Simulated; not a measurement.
Input (HF/3-21G): The .json file is the Basis Set Exchange's 3-21G.

Input:
```yaml
crystal:
  periodic: [false, false, false]
  atoms:
    - {symbol: N, position_ang: [0.19217049, 0.24296190, 0.20066350]}
    - {symbol: H, position_ang: [-0.23606420, -0.38501981, 0.85427353]}
    - {symbol: H, position_ang: [-0.48146146, 0.77583411, -0.31626905]}
    - {symbol: H, position_ang: [0.85511649, -0.21685769, -0.39433280]}
    - {symbol: H, position_ang: [-1.48278422, -1.87468994, -1.54831616]}
basis:
  gaussian:
    orbitals: 3-21G.json
hamiltonian:
  xc: {name: HF}
magnetization: {spin_polarized: true, initial_magnetization: 1}
phonons: {temperatures: {t_min: 298.15, t_max: 298.15, t_step: 100}}
```

Output:

```
Functional definition: HF
integrals: 0.00 GiB planned
227 factors; integrals over basis functions are off by at most 3.3e-4 eV
mean field: 0.04 GiB planned
mean field evaluation 1: about -1532.6443 eV, gradient 1.7e1 eV
mean field evaluation 2: about -1532.6420 eV, gradient 1.7e1 eV
mean field evaluation 4: about -1533.8562 eV, gradient 1.2e0 eV
mean field evaluation 8: about -1533.8686 eV, gradient 1.2e-3 eV
mean field -1533.86859254 eV, -56.3686310823 hartree, gradient 2.1e-5 eV, S^2 0.750025; 0 other end points of the search recorded, 0 dependent functions left out
the calculation of the forces begins
reference -1533.86859254 eV, -56.3686310823 hartree; 6, 5 occupied and 11, 12 virtual orbitals, 227 factors
these checks for a lower state are left out or cut short: stability, starts, cluster_reference, orbital_swaps, neighbouring_geometries, increment
integrals: 0.00 GiB planned
227 factors; integrals over basis functions are off by at most 3.3e-4 eV
mean field: 0.04 GiB planned
mean field evaluation 16: about -1533.8685 eV, gradient 2.0e-6 eV
mean field -1533.86849918 eV, -56.3686276513 hartree, gradient 2.0e-6 eV, S^2 0.750025; 0 other end points of the search recorded, 0 dependent functions left out
the calculation of the forces begins
reference -1533.86849918 eV, -56.3686276513 hartree; 6, 5 occupied and 11, 12 virtual orbitals, 227 factors
these checks for a lower state are left out or cut short: stability, starts, cluster_reference, orbital_swaps, neighbouring_geometries, increment
integrals: 0.00 GiB planned
227 factors; integrals over basis functions are off by at most 3.3e-4 eV
mean field: 0.04 GiB planned
mean field -1533.86849901 eV, -56.3686276454 hartree, gradient 9.7e-6 eV, S^2 0.750025; 0 other end points of the search recorded, 0 dependent functions left out
the calculation of the forces begins
reference -1533.86849901 eV, -56.3686276454 hartree; 6, 5 occupied and 11, 12 virtual orbitals, 227 factors
these checks for a lower state are left out or cut short: stability, starts, cluster_reference, orbital_swaps, neighbouring_geometries, increment
integrals: 0.00 GiB planned
227 factors; integrals over basis functions are off by at most 3.3e-4 eV
mean field: 0.04 GiB planned
mean field -1533.86838410 eV, -56.3686234223 hartree, gradient 9.6e-6 eV, S^2 0.750025; 0 other end points of the search recorded, 0 dependent functions left out
the calculation of the forces begins
reference -1533.86838410 eV, -56.3686234223 hartree; 6, 5 occupied and 11, 12 virtual orbitals, 227 factors
these checks for a lower state are left out or cut short: stability, starts, cluster_reference, orbital_swaps, neighbouring_geometries, increment
integrals: 0.00 GiB planned
227 factors; integrals over basis functions are off by at most 3.3e-4 eV
mean field: 0.04 GiB planned
mean field evaluation 32: about -1533.8684 eV, gradient 2.1e-2 eV
mean field -1533.86838243 eV, -56.3686233610 hartree, gradient 9.6e-6 eV, S^2 0.750025; 0 other end points of the search recorded, 0 dependent functions left out
the calculation of the forces begins
reference -1533.86838243 eV, -56.3686233610 hartree; 6, 5 occupied and 11, 12 virtual orbitals, 227 factors
these checks for a lower state are left out or cut short: stability, starts, cluster_reference, orbital_swaps, neighbouring_geometries, increment
integrals: 0.00 GiB planned
227 factors; integrals over basis functions are off by at most 3.3e-4 eV
mean field: 0.04 GiB planned
mean field -1533.86855112 eV, -56.3686295604 hartree, gradient 2.9e-6 eV, S^2 0.750025; 0 other end points of the search recorded, 0 dependent functions left out
the calculation of the forces begins
reference -1533.86855112 eV, -56.3686295604 hartree; 6, 5 occupied and 11, 12 virtual orbitals, 227 factors
these checks for a lower state are left out or cut short: stability, starts, cluster_reference, orbital_swaps, neighbouring_geometries, increment
integrals: 0.00 GiB planned
227 factors; integrals over basis functions are off by at most 3.3e-4 eV
mean field: 0.04 GiB planned
mean field -1533.86855079 eV, -56.3686295480 hartree, gradient 2.2e-6 eV, S^2 0.750025; 0 other end points of the search recorded, 0 dependent functions left out
the calculation of the forces begins
reference -1533.86855079 eV, -56.3686295480 hartree; 6, 5 occupied and 11, 12 virtual orbitals, 227 factors
these checks for a lower state are left out or cut short: stability, starts, cluster_reference, orbital_swaps, neighbouring_geometries, increment
integrals: 0.00 GiB planned
227 factors; integrals over basis functions are off by at most 3.3e-4 eV
mean field: 0.04 GiB planned
mean field -1533.86852673 eV, -56.3686286638 hartree, gradient 1.1e-6 eV, S^2 0.750025; 0 other end points of the search recorded, 0 dependent functions left out
the calculation of the forces begins
reference -1533.86852673 eV, -56.3686286638 hartree; 6, 5 occupied and 11, 12 virtual orbitals, 227 factors
these checks for a lower state are left out or cut short: stability, starts, cluster_reference, orbital_swaps, neighbouring_geometries, increment
integrals: 0.00 GiB planned
227 factors; integrals over basis functions are off by at most 3.3e-4 eV
mean field: 0.04 GiB planned
mean field -1533.86852650 eV, -56.3686286556 hartree, gradient 9.9e-7 eV, S^2 0.750025; 0 other end points of the search recorded, 0 dependent functions left out
the calculation of the forces begins
reference -1533.86852650 eV, -56.3686286556 hartree; 6, 5 occupied and 11, 12 virtual orbitals, 227 factors
these checks for a lower state are left out or cut short: stability, starts, cluster_reference, orbital_swaps, neighbouring_geometries, increment
integrals: 0.00 GiB planned
227 factors; integrals over basis functions are off by at most 3.3e-4 eV
mean field: 0.04 GiB planned
mean field evaluation 64: about -1533.8685 eV, gradient 2.3e-6 eV
mean field -1533.86851985 eV, -56.3686284112 hartree, gradient 2.3e-6 eV, S^2 0.750025; 0 other end points of the search recorded, 0 dependent functions left out
the calculation of the forces begins
reference -1533.86851985 eV, -56.3686284112 hartree; 6, 5 occupied and 11, 12 virtual orbitals, 227 factors
these checks for a lower state are left out or cut short: stability, starts, cluster_reference, orbital_swaps, neighbouring_geometries, increment
integrals: 0.00 GiB planned
227 factors; integrals over basis functions are off by at most 3.3e-4 eV
mean field: 0.04 GiB planned
mean field -1533.86851996 eV, -56.3686284153 hartree, gradient 2.6e-6 eV, S^2 0.750025; 0 other end points of the search recorded, 0 dependent functions left out
the calculation of the forces begins
reference -1533.86851996 eV, -56.3686284153 hartree; 6, 5 occupied and 11, 12 virtual orbitals, 227 factors
these checks for a lower state are left out or cut short: stability, starts, cluster_reference, orbital_swaps, neighbouring_geometries, increment
integrals: 0.00 GiB planned
227 factors; integrals over basis functions are off by at most 3.3e-4 eV
mean field: 0.04 GiB planned
mean field -1533.86851132 eV, -56.3686280977 hartree, gradient 1.4e-6 eV, S^2 0.750025; 0 other end points of the search recorded, 0 dependent functions left out
the calculation of the forces begins
reference -1533.86851132 eV, -56.3686280977 hartree; 6, 5 occupied and 11, 12 virtual orbitals, 227 factors
these checks for a lower state are left out or cut short: stability, starts, cluster_reference, orbital_swaps, neighbouring_geometries, increment
integrals: 0.00 GiB planned
227 factors; integrals over basis functions are off by at most 3.3e-4 eV
mean field: 0.04 GiB planned
mean field -1533.86851127 eV, -56.3686280958 hartree, gradient 1.2e-6 eV, S^2 0.750025; 0 other end points of the search recorded, 0 dependent functions left out
the calculation of the forces begins
reference -1533.86851127 eV, -56.3686280958 hartree; 6, 5 occupied and 11, 12 virtual orbitals, 227 factors
these checks for a lower state are left out or cut short: stability, starts, cluster_reference, orbital_swaps, neighbouring_geometries, increment
integrals: 0.00 GiB planned
227 factors; integrals over basis functions are off by at most 3.3e-4 eV
mean field: 0.04 GiB planned
mean field -1533.86854296 eV, -56.3686292605 hartree, gradient 1.5e-6 eV, S^2 0.750025; 0 other end points of the search recorded, 0 dependent functions left out
the calculation of the forces begins
reference -1533.86854296 eV, -56.3686292605 hartree; 6, 5 occupied and 11, 12 virtual orbitals, 227 factors
these checks for a lower state are left out or cut short: stability, starts, cluster_reference, orbital_swaps, neighbouring_geometries, increment
integrals: 0.00 GiB planned
227 factors; integrals over basis functions are off by at most 3.3e-4 eV
mean field: 0.04 GiB planned
mean field evaluation 96: about -1533.8685 eV, gradient 1.7e-6 eV
mean field -1533.86854322 eV, -56.3686292699 hartree, gradient 1.7e-6 eV, S^2 0.750025; 0 other end points of the search recorded, 0 dependent functions left out
the calculation of the forces begins
reference -1533.86854322 eV, -56.3686292699 hartree; 6, 5 occupied and 11, 12 virtual orbitals, 227 factors
these checks for a lower state are left out or cut short: stability, starts, cluster_reference, orbital_swaps, neighbouring_geometries, increment
integrals: 0.00 GiB planned
227 factors; integrals over basis functions are off by at most 3.3e-4 eV
mean field: 0.04 GiB planned
mean field -1533.86859224 eV, -56.3686310715 hartree, gradient 1.6e-6 eV, S^2 0.750025; 0 other end points of the search recorded, 0 dependent functions left out
the calculation of the forces begins
reference -1533.86859224 eV, -56.3686310715 hartree; 6, 5 occupied and 11, 12 virtual orbitals, 227 factors
these checks for a lower state are left out or cut short: stability, starts, cluster_reference, orbital_swaps, neighbouring_geometries, increment
integrals: 0.00 GiB planned
227 factors; integrals over basis functions are off by at most 3.3e-4 eV
mean field: 0.04 GiB planned
mean field -1533.86859251 eV, -56.3686310813 hartree, gradient 1.7e-6 eV, S^2 0.750024; 0 other end points of the search recorded, 0 dependent functions left out
the calculation of the forces begins
reference -1533.86859251 eV, -56.3686310813 hartree; 6, 5 occupied and 11, 12 virtual orbitals, 227 factors
these checks for a lower state are left out or cut short: stability, starts, cluster_reference, orbital_swaps, neighbouring_geometries, increment
integrals: 0.00 GiB planned
227 factors; integrals over basis functions are off by at most 3.3e-4 eV
mean field: 0.04 GiB planned
mean field -1533.86859244 eV, -56.3686310787 hartree, gradient 1.9e-6 eV, S^2 0.750025; 0 other end points of the search recorded, 0 dependent functions left out
the calculation of the forces begins
reference -1533.86859244 eV, -56.3686310787 hartree; 6, 5 occupied and 11, 12 virtual orbitals, 227 factors
these checks for a lower state are left out or cut short: stability, starts, cluster_reference, orbital_swaps, neighbouring_geometries, increment
integrals: 0.00 GiB planned
227 factors; integrals over basis functions are off by at most 3.3e-4 eV
mean field: 0.04 GiB planned
mean field -1533.86859256 eV, -56.3686310830 hartree, gradient 1.9e-6 eV, S^2 0.750025; 0 other end points of the search recorded, 0 dependent functions left out
the calculation of the forces begins
reference -1533.86859256 eV, -56.3686310830 hartree; 6, 5 occupied and 11, 12 virtual orbitals, 227 factors
WARN: phonons: 2 modes above zero are rigid motions of the cell's bodies and no vibrations …
Total energy: -1533.86859254 eV, -56.3686310823 hartree
Atom 0 at     0.192170     0.242962     0.200663 Å, force    -0.000041    -0.000051    -0.000043 eV/Å
Atom 1 at    -0.236064    -0.385020     0.854274 Å, force     0.000055     0.000080    -0.000063 eV/Å
Atom 2 at    -0.481461     0.775834    -0.316269 Å, force     0.000082    -0.000048     0.000066 eV/Å
Atom 3 at     0.855116    -0.216858    -0.394333 Å, force    -0.000065     0.000061     0.000074 eV/Å
Atom 4 at    -1.482784    -1.874690    -1.548316 Å, force    -0.000033    -0.000041    -0.000034 eV/Å
Dipole moment:    -0.186562    -0.235870    -0.194807 e Å
Vibrations: 77.77 77.93 141.29 848.01 1856.87 1856.87 3645.29 3802.43 3802.43 cm⁻¹, zero-point energy 0.998624 eV
```

The blocks after the first are displaced geometries, from whose forces the wavenumbers follow.
